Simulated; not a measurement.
**Nudged elastic band run: BBrH$_{4}$O**

Input file:

```yaml
crystal:
  periodic: [false, false, false]
  atoms:
    - { symbol: B, position_ang: [-0.019447, -0.389599, -0.160468] }
    - { symbol: H, position_ang: [0.218326, -0.37393, 1.034825] }
    - { symbol: O, position_ang: [0.936652, -0.721062, -1.042246] }
    - { symbol: H, position_ang: [1.786187, -0.922321, -0.635213] }
    - { symbol: H, position_ang: [-1.110081, -0.116274, -0.599638] }
    - { symbol: Br, position_ang: [0.150649, 3.027478, 1.558163] }
    - { symbol: H, position_ang: [-0.104884, 1.628508, 1.663878] }
basis:
  gaussian: { orbitals: def2-SVP }
hamiltonian:
  xc: pbe0
neb:
  order_check: false
  images: 6
  f_tol: 0.03
  max_iterations: 60
  climbing: false
  final_atoms:
    - { symbol: B, position_ang: [0.27273996, 0.51377421, -0.67093848] }
    - { symbol: H, position_ang: [-0.37867206, -0.11570889, 3.03151862] }
    - { symbol: O, position_ang: [1.41382343, -0.07323574, -1.05173464] }
    - { symbol: H, position_ang: [1.29378476, -0.99414562, -1.30920516] }
    - { symbol: H, position_ang: [-0.7932705, -0.05014849, -0.65690137] }
    - { symbol: Br, position_ang: [0.34471269, 2.34778657, -0.12140371] }
    - { symbol: H, position_ang: [-0.29571627, 0.50447796, 2.59796574] }
  initial_path:
    images:
      - { positions_ang: [[-0.019447, -0.389599, -0.160468], [0.218326, -0.37393, 1.034825], [0.936652, -0.721062, -1.042246], [1.786187, -0.922321, -0.635213], [-1.110081, -0.116274, -0.599638], [0.150649, 3.027478, 1.558163], [-0.104884, 1.628508, 1.663878]] }
      - { positions_ang: [[-0.0160422, -0.27802407, -0.11267205], [0.1561072, -0.25896966, 1.18103234], [1.01463555, -0.5255414, -0.94561195], [1.701296, -0.94371698, -0.69465409], [-1.09032265, -0.07978827, -0.59489668], [0.14947342, 2.79940571, 1.31417705], [-0.05774531, 1.41943466, 1.67192637]] }
      - { positions_ang: [[-0.0126374, -0.16644914, -0.0648761], [0.0938884, -0.14400932, 1.32723969], [1.09261909, -0.3300208, -0.8489779], [1.616405, -0.96511296, -0.75409518], [-1.0705643, -0.04330254, -0.59015536], [0.14829783, 2.57133343, 1.0701911], [-0.01060662, 1.21036132, 1.67997475]] }
      - { positions_ang: [[-0.0092326, -0.05487421, -0.01708014], [0.0316696, -0.02904898, 1.47344703], [1.17060264, -0.1345002, -0.75234385], [1.53151399, -0.98650893, -0.81353627], [-1.05080595, -0.00681681, -0.58541404], [0.14712225, 2.34326114, 0.82620515], [0.03653207, 1.00128799, 1.68802312]] }
      - { positions_ang: [[0.03250839, 0.0741791, -0.0900045], [-0.05361584, 0.00783975, 1.75868898], [1.23876999, -0.04195359, -0.75369937], [1.46117082, -0.99676959, -0.90982086], [-1.00554731, 0.00262969, -0.59359452], [0.17484563, 2.24616237, 0.58626705], [0.00927031, 0.84071227, 1.82146423]] }
      - { positions_ang: [[0.11258558, 0.2207108, -0.28364916], [-0.16196791, -0.03334313, 2.18296552], [1.29712113, -0.05238097, -0.85304446], [1.40537546, -0.99589493, -1.04294896], [-0.93478837, -0.01496304, -0.6146968], [0.23146798, 2.2800371, 0.3503768], [-0.09239188, 0.72863417, 2.08029807]] }
      - { positions_ang: [[0.19266277, 0.36724251, -0.47729382], [-0.27031998, -0.07452601, 2.60724207], [1.35547228, -0.06280836, -0.95238955], [1.34958011, -0.99502028, -1.17607706], [-0.86402943, -0.03255576, -0.63579909], [0.28809034, 2.31391184, 0.11448655], [-0.19405408, 0.61655606, 2.3391319]] }
      - { positions_ang: [[0.27273996, 0.51377421, -0.67093848], [-0.37867206, -0.11570889, 3.03151862], [1.41382343, -0.07323574, -1.05173464], [1.29378476, -0.99414562, -1.30920516], [-0.7932705, -0.05014849, -0.65690137], [0.34471269, 2.34778657, -0.12140371], [-0.29571627, 0.50447796, 2.59796574]] }
```

Run as:

```bash
$ dft run input.yaml --threads 1 --pin off --max-ram 2048MiB --backend cpu --events-out ev --progress --plain --runs-dir out
```

Output, in part (warnings, iteration lines, the closing report on the highest movable image, with atoms numbered from 0):

```
NEB end point (image 0): max|allowed force component| = 2.178e-2 eV/Å (the criterion of neb.relax_end_points is 1.000e-2)
NEB end point (image 7): max|allowed force component| = 4.650e-3 eV/Å (the criterion of neb.relax_end_points is 1.000e-2)
NEB iter   1: max|band force component| = 8.599e0 eV/Å  barrier→ = 1.9529 eV  barrier← = 2.5939 eV  Δτ_max = 0.2000 Å  (195 SCF iters)
NEB iter   2: max|band force component| = 2.206e0 eV/Å  barrier→ = 1.0552 eV  barrier← = 1.6962 eV  Δτ_max = 0.2000 Å  (188 SCF iters)
NEB iter   3: max|band force component| = 2.586e0 eV/Å  barrier→ = 1.1309 eV  barrier← = 1.7719 eV  Δτ_max = 0.0996 Å  (183 SCF iters)
NEB iter   4: max|band force component| = 9.995e-1 eV/Å  barrier→ = 0.8883 eV  barrier← = 1.5293 eV  Δτ_max = 0.1321 Å  (170 SCF iters)
NEB iter   5: max|band force component| = 1.070e0 eV/Å  barrier→ = 0.7992 eV  barrier← = 1.4402 eV  Δτ_max = 0.0667 Å  (171 SCF iters)
NEB iter   6: max|band force component| = 4.126e-1 eV/Å  barrier→ = 0.7408 eV  barrier← = 1.3818 eV  Δτ_max = 0.0675 Å  (174 SCF iters)
NEB iter   7: max|band force component| = 5.689e-1 eV/Å  barrier→ = 0.7113 eV  barrier← = 1.3523 eV  Δτ_max = 0.0306 Å  (170 SCF iters)
NEB iter   8: max|band force component| = 6.297e-1 eV/Å  barrier→ = 0.7181 eV  barrier← = 1.3592 eV  Δτ_max = 0.0333 Å  (170 SCF iters)
NEB iter   9: max|band force component| = 5.809e-1 eV/Å  barrier→ = 0.7248 eV  barrier← = 1.3659 eV  Δτ_max = 0.0663 Å  (160 SCF iters)
NEB iter  10: max|band force component| = 6.276e-1 eV/Å  barrier→ = 0.7327 eV  barrier← = 1.3737 eV  Δτ_max = 0.0336 Å  (175 SCF iters)
NEB iter  11: max|band force component| = 6.308e-1 eV/Å  barrier→ = 0.7306 eV  barrier← = 1.3716 eV  Δτ_max = 0.0336 Å  (162 SCF iters)
NEB iter  12: max|band force component| = 6.047e-1 eV/Å  barrier→ = 0.7150 eV  barrier← = 1.3560 eV  Δτ_max = 0.0337 Å  (170 SCF iters)
NEB iter  13: max|band force component| = 6.154e-1 eV/Å  barrier→ = 0.6908 eV  barrier← = 1.3318 eV  Δτ_max = 0.0675 Å  (166 SCF iters)
NEB iter  14: max|band force component| = 6.596e-1 eV/Å  barrier→ = 0.6203 eV  barrier← = 1.2613 eV  Δτ_max = 0.1346 Å  (161 SCF iters)
NEB iter  15: max|band force component| = 6.697e-1 eV/Å  barrier→ = 0.3723 eV  barrier← = 1.0133 eV  Δτ_max = 0.1330 Å  (163 SCF iters)
NEB iter  16: max|band force component| = 4.630e-1 eV/Å  barrier→ = 0.2836 eV  barrier← = 0.9247 eV  Δτ_max = 0.1840 Å  (157 SCF iters)
NEB iter  17: max|band force component| = 3.073e-1 eV/Å  barrier→ = 0.4133 eV  barrier← = 1.0543 eV  Δτ_max = 0.2000 Å  (159 SCF iters)
NEB iter  18: max|band force component| = 8.054e-1 eV/Å  barrier→ = 0.5235 eV  barrier← = 1.1645 eV  Δτ_max = 0.0998 Å  (162 SCF iters)
NEB iter  19: max|band force component| = 7.763e-1 eV/Å  barrier→ = 0.5967 eV  barrier← = 1.2377 eV  Δτ_max = 0.0836 Å  (163 SCF iters)
NEB iter  20: max|band force component| = 4.734e-1 eV/Å  barrier→ = 0.6021 eV  barrier← = 1.2431 eV  Δτ_max = 0.0413 Å  (168 SCF iters)
NEB iter  21: max|band force component| = 2.879e-1 eV/Å  barrier→ = 0.5690 eV  barrier← = 1.2100 eV  Δτ_max = 0.0473 Å  (171 SCF iters)
NEB iter  22: max|band force component| = 1.414e-1 eV/Å  barrier→ = 0.5464 eV  barrier← = 1.1875 eV  Δτ_max = 0.0719 Å  (168 SCF iters)
NEB iter  23: max|band force component| = 3.948e-2 eV/Å  barrier→ = 0.5300 eV  barrier← = 1.1711 eV  Δτ_max = 0.0511 Å  (158 SCF iters)
NEB iter  24: max|band force component| = 4.108e-2 eV/Å  barrier→ = 0.5377 eV  barrier← = 1.1787 eV  Δτ_max = 0.0256 Å  (151 SCF iters)
NEB iter  25: max|band force component| = 3.833e-2 eV/Å  barrier→ = 0.5470 eV  barrier← = 1.1881 eV  Δτ_max = 0.0256 Å  (151 SCF iters)
NEB iter  26: max|band force component| = 3.737e-2 eV/Å  barrier→ = 0.5522 eV  barrier← = 1.1932 eV  Δτ_max = 0.0119 Å  (145 SCF iters)
NEB iter  27: max|band force component| = 5.183e-2 eV/Å  barrier→ = 0.5572 eV  barrier← = 1.1983 eV  Δτ_max = 0.0051 Å  (138 SCF iters)
NEB iter  28: max|band force component| = 1.679e-2 eV/Å  barrier→ = 0.5597 eV  barrier← = 1.2007 eV  Δτ_max = 0.0000 Å  (274 SCF iters)
Total energy: -72813.11918859 eV, -2675.8327756757 hartree
Atom 0 at     0.068914     0.136856     0.161273 Å, force     0.037192     0.373562    -0.150031 eV/Å
Atom 1 at    -0.063970    -0.105954     1.508572 Å, force    -0.008881     0.066044     0.126122 eV/Å
Atom 2 at     1.239800    -0.468399    -0.193161 Å, force     0.021543     0.190690    -0.052594 eV/Å
Atom 3 at     1.366611    -0.471272    -1.148960 Å, force    -0.006685    -0.086709     0.095346 eV/Å
Atom 4 at    -1.022861    -0.110418    -0.285249 Å, force    -0.012748     0.079998     0.067214 eV/Å
Atom 5 at     0.174264     2.356517     0.359799 Å, force     0.005221    -0.177617    -0.234416 eV/Å
Atom 6 at     0.094644     0.795471     1.417027 Å, force    -0.035642    -0.445968     0.148359 eV/Å
Dipole moment:    -0.033163    -0.382347    -0.047583 e Å
```

It converged. Beside the main top the profile has a ripple of under 15 meV (maxima at images 1, 4), which may be a very shallow well or noise. No image climbed, so the highest image needn't sit at the top of the path. The orbitals stay closed-shell, which can raise the energy where a bond breaks towards radicals; this wasn't checked here.

Final band (atoms are numbered from 1 in the order of the input):

```csv
image,path coordinate (Å),energy (kJ/mol),B1–H2 (Å),Br6–H7 (Å),B1–Br6 (Å)
0,0.00,0.0,1.22,1.43,3.83
1,1.01,5.4,1.22,1.42,3.79
2,2.02,5.2,1.21,1.42,3.76
3,3.03,4.0,1.22,1.44,3.08
4,4.04,54.0,1.38,1.89,2.23
5,5.05,-27.1,2.12,2.47,1.95
6,6.06,-60.7,3.08,3.20,1.92
7,7.07,-61.9,3.81,3.35,1.92
```

Run time: 4.3 min on 1 thread of Intel(R) Xeon(R) 6975P-C (Granite Rapids), with other jobs on the host, peak memory 0.18 GiB.
